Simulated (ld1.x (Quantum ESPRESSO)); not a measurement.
**At (Z = 85), TM: configuration errors across variants**

astatine, norm-conserving Troullier–Martins (Kleinman–Bylander form), made with ld1.x (Quantum ESPRESSO) 7.5 (PBEsol, scalar-relativistic). Core [Xe] 4f14, reference 5d10 6s2 6p4 (charge +1). Waves: 6s (bound): rc 1.60 bohr; 6p (bound): rc 2.00 bohr; 5d (bound): rc 1.20 bohr. Local part: the d channel. Core correction: a·sin(br)/r model core inside 0.90 bohr.

All-electron excitation energies from the reference (eV): (1) 5d10 6s2 6p5 -10.519; (2) 5d10 6s2 6p3 18.756; (3) 5d10 6s2 6p2 46.452; (4) 5d10 6s2 6p5.3 -12.202; (5) 5d10 6s1 6p5 13.577; (6) 5d9 6s2 6p6 24.186.

Tests that are not counted but printed errors over 1 eV. “base”: 5d10 6s2 6p1 (solver errors, printed error -6.9 eV). “wave 5d (bound): rc 1.20 bohr becomes 5d (bound): rc 0.88 bohr”: 5d10 6s2 6p1 (pseudo-atom not self-consistent, printed error -42.5 eV); 5d9 6s2 6p6 (solver errors, printed error -2145 eV). “wave 5d (bound): rc 1.20 bohr becomes 5d (bound): rc 1.16 bohr”: 5d10 6s2 6p1 (solver errors, printed error -5.1 eV). “wave 5d (bound): rc 1.20 bohr becomes 5d (bound): rc 1.40 bohr”: 5d10 6s2 6p1 (pseudo-atom not self-consistent, printed error +64.1 eV). “wave 5d (bound): rc 1.20 bohr becomes 5d (bound): rc 1.56 bohr”: 5d10 6s2 6p1 (pseudo-atom not self-consistent, printed error +3.9 eV).

1 further variants failed, have other tests or too few solved ones, and are left out.

A true bound ghost makes a file unfit for plane-wave use even where its test errors are small: the radial tests pick states by their node count and pass the ghost by. Where a test does run into it, the solver fails or the error is huge.

Errors AE − PS in meV (a dash: test not solved or not reliable):

| change | (1) | (2) | (3) | (4) | (5) | (6) | bound ghosts |
| --- | --- | --- | --- | --- | --- | --- | --- |
| base | +0.3 | -14 | -39 | -1.8 | -15 | -379 | s, p |
| wave 5d (bound): rc 1.20 bohr becomes 5d (bound): rc 0.88 bohr | +7.3 | -6.3 | -10 | +9.1 | -7.8 | – | s, p |
| wave 5d (bound): rc 1.20 bohr becomes 5d (bound): rc 1.16 bohr | 0.0 | -15 | -40 | -2.4 | -15 | -383 | s, p |
| wave 5d (bound): rc 1.20 bohr becomes 5d (bound): rc 1.26 bohr | +1.2 | -14 | -36 | -0.4 | -14 | -369 | s, p |
| wave 5d (bound): rc 1.20 bohr becomes 5d (bound): rc 1.40 bohr | +2.5 | -12 | -32 | +1.6 | -13 | -354 | s, p |
| wave 5d (bound): rc 1.20 bohr becomes 5d (bound): rc 1.56 bohr | +3.0 | -12 | -30 | +2.4 | -12 | -349 | s, p |
| wave 5d (bound): rc 1.20 bohr becomes 5d (bound): rc 1.66 bohr | +2.9 | -12 | -30 | +2.3 | -12 | -350 | s, p |
| wave 5d (bound): rc 1.20 bohr becomes 5d (bound): rc 1.78 bohr | +2.3 | -12 | -32 | +1.4 | -13 | -351 | s, p |

Give the same row for: wave 5d (bound): rc 1.20 bohr becomes 5d (bound): rc 1.00 bohr.

+1.3, -13, -36, -0.4, -14, -366; bound ghosts: s, p. Not counted: 5d10 6s2 6p1 (solver errors, printed error -4.8 eV).

Time and hardware: 9 timed runs behind this needed 1.8 to 3.5 s of wall time each (median 2.6 s), on one thread (processor not recorded).
